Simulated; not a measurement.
The numbers below are computed, except where a source is named.
Neutral oganesson, 118 electrons, occupied as [Rn] 5f14 6d10 7s2 7p6 (a chosen configuration; the ground configuration is not known). Level of theory: scalar-relativistic Kohn-Sham, BLYP, spin-polarised, spherical densities, finite nucleus; Fermi nuclear charge, rms radius 6.14 fm (estimated from 0.836 A^(1/3) + 0.57 fm) (a radial shooting solver on a logarithmic mesh with Libxc functionals).

Local quantities along the radius. ELF = 1/(1 + alpha^2) is the electron localisation function; alpha = (tau - tau_W)/tau_unif compares the Pauli kinetic energy density with that of the uniform gas (summed over spins); s = |grad rho|/(2 (3 pi^2)^(1/3) rho^(4/3)) is the reduced gradient; -r V(r) is the screened charge that the Kohn-Sham potential of spin up presents (atomic units); r v_xc is r times the local exchange-correlation potential of spin up (hartree bohr). tau is taken from the large components.

| r (bohr) | ELF | alpha | s | -r V(r) | r v_xc |
|---|---|---|---|---|---|
| 0.0005003 | 1.000 | 0.009234 | 1.285 | 117.6 | -0.1768 |
| 0.0006835 | 1.000 | 0.01196 | 1.122 | 117.4 | -0.2008 |
| 0.0009413 | 1.000 | 0.01619 | 0.9896 | 117.1 | -0.2307 |
| 0.001286 | 0.999 | 0.02275 | 0.8923 | 116.7 | -0.2655 |
| 0.001771 | 0.999 | 0.03423 | 0.8242 | 116.2 | -0.3065 |
| 0.002419 | 0.997 | 0.05492 | 0.7878 | 115.6 | -0.3505 |
| 0.003305 | 0.991 | 0.09671 | 0.7803 | 114.7 | -0.3955 |
| 0.004552 | 0.964 | 0.1937 | 0.7993 | 113.6 | -0.4378 |
| 0.006219 | 0.849 | 0.4224 | 0.8244 | 112.1 | -0.4704 |
| 0.008564 | 0.537 | 0.9288 | 0.7826 | 110.2 | -0.4944 |
| 0.0117 | 0.334 | 1.411 | 0.5671 | 107.7 | -0.5227 |
| 0.01611 | 0.457 | 1.090 | 0.3237 | 104.6 | -0.6150 |
| 0.02201 | 0.706 | 0.6458 | 0.3058 | 100.8 | -0.7616 |
| 0.03031 | 0.740 | 0.5932 | 0.4207 | 95.87 | -0.8633 |
| 0.04141 | 0.477 | 1.048 | 0.4764 | 90.07 | -0.8826 |
| 0.05703 | 0.382 | 1.272 | 0.2462 | 83.02 | -0.9468 |
| 0.07791 | 0.663 | 0.7137 | 0.2321 | 75.13 | -1.181 |
| 0.1073 | 0.566 | 0.8765 | 0.4032 | 66.00 | -1.232 |
| 0.1466 | 0.364 | 1.323 | 0.2274 | 56.41 | -1.228 |
| 0.2002 | 0.679 | 0.6877 | 0.2384 | 46.67 | -1.507 |
| 0.2758 | 0.488 | 1.024 | 0.4971 | 36.97 | -1.402 |
| 0.3767 | 0.394 | 1.240 | 0.2143 | 28.23 | -1.344 |
| 0.5188 | 0.639 | 0.7513 | 0.3302 | 20.17 | -1.543 |
| 0.7088 | 0.446 | 1.115 | 0.4591 | 13.68 | -1.400 |
| 0.9761 | 0.533 | 0.9361 | 0.4408 | 8.778 | -1.339 |
| 1.333 | 0.510 | 0.9808 | 0.5818 | 5.378 | -1.230 |
| 1.836 | 0.459 | 1.086 | 0.6516 | 3.094 | -1.092 |
| 2.509 | 0.608 | 0.8023 | 0.7796 | 1.771 | -0.9913 |
| 3.455 | 0.613 | 0.7945 | 1.278 | 1.014 | -0.8140 |
| 4.72 | 0.311 | 1.489 | 2.582 | 0.6327 | -0.6020 |
| 6.5 | 0.032 | 5.489 | 6.940 | 0.3721 | -0.3700 |
| 8.88 | 0.001 | 40.15 | 25.13 | 0.2066 | -0.2065 |

On this mesh the ELF has minima near r = 0.012, 0.049, 0.15, 0.32, 0.71, 1.6 bohr, which separate the shells, and maxima near 0.026 (0.76), 0.091 (0.69), 0.20 (0.68), 0.52 (0.64), 1.1 (0.56), 2.9 (0.65).

The calculation behind this took 0.5 s of wall time on one thread of Arm Neoverse N1. The host was shared with other jobs, which can slow a run.
